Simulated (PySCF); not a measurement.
Screening by computed properties: pick the candidate that meets the target.

Species are written as SMILES; each is one conformer at its optimised geometry, gas phase, non-relativistic unless stated; the electronic structure was computed with PySCF and density fitting.

The conformers computed, where there is a choice (atom-mapped SMILES and torsion angles):
- `[CH2:1]=[CH:2][CH2:3][B:4]([CH3:5])[CH2:6][CH2:7][CH3:8]`: C1–C2–C3–B4 -107°, C2–C3–B4–C5 -174°, C3–B4–C6–C7 177°, B4–C6–C7–C8 179°

The conformers of `C[C@@H]1BCCC[C@@H]1C` and `FC[C@H]1CC[SiH2]O1` aren't listed.

Problem. Wanted: lowest singlet excitation below 5 eV (TDDFT wB97X-D/def2-SVPD) and lowest triplet excitation (Tamm–Dancoff) below 6 eV (TDA wB97X-D/def2-SVPD), at PBE0-D3(BJ)/def2-SVP geometries. Which candidate meets both?
A. `FC[C@H]1CC[SiH2]O1`
B. `C[C@@H]1BCCC[C@@H]1C`
C. `[O+]#[C-]->[Ni](<-[PH3])(<-[PH3])<-[PH3]`
D. `C=CCB(C)CCC`

Solution. C. Computed values:
```
                                 species  lowest singlet excitation  lowest triplet excitation (Tamm–Dancoff)
[O+]#[C-]->[Ni](<-[PH3])(<-[PH3])<-[PH3]                    4.17 eV                                   3.67 eV
                    C[C@@H]1BCCC[C@@H]1C                    5.65 eV                                   5.21 eV
                             C=CCB(C)CCC                    5.93 eV                                   4.42 eV
                      FC[C@H]1CC[SiH2]O1                    7.23 eV                                   6.95 eV
```

Problem. Wanted: HOMO energy below -9.2 eV (wB97X-D/def2-SVPD) and static isotropic polarisability below 80 au (wB97X-D/def2-SVPD), at PBE0-D3(BJ)/def2-SVP geometries. Which candidate meets both?
A. `[O+]#[C-]->[Ni](<-[PH3])(<-[PH3])<-[PH3]`
B. `C[C@@H]1BCCC[C@@H]1C`
C. `C=CCB(C)CCC`
D. `FC[C@H]1CC[SiH2]O1`

Solution. D. Computed values:
```csv
species,HOMO energy,static isotropic polarisability
FC[C@H]1CC[SiH2]O1,-9.97 eV,75.0 au
C[C@@H]1BCCC[C@@H]1C,-9.58 eV,94.1 au
C=CCB(C)CCC,-8.87 eV,100.7 au
[O+]#[C-]->[Ni](<-[PH3])(<-[PH3])<-[PH3],-7.76 eV,130.8 au
```

Timing: 4 timed runs behind this (TDDFT wB97X-D/def2-SVPD; inputs of 15 to 23 atoms) took 77 s to 12 min of wall time each, on one thread of various Arm Neoverse and Intel Xeon processors. The hosts were shared with other jobs, which can slow a run.
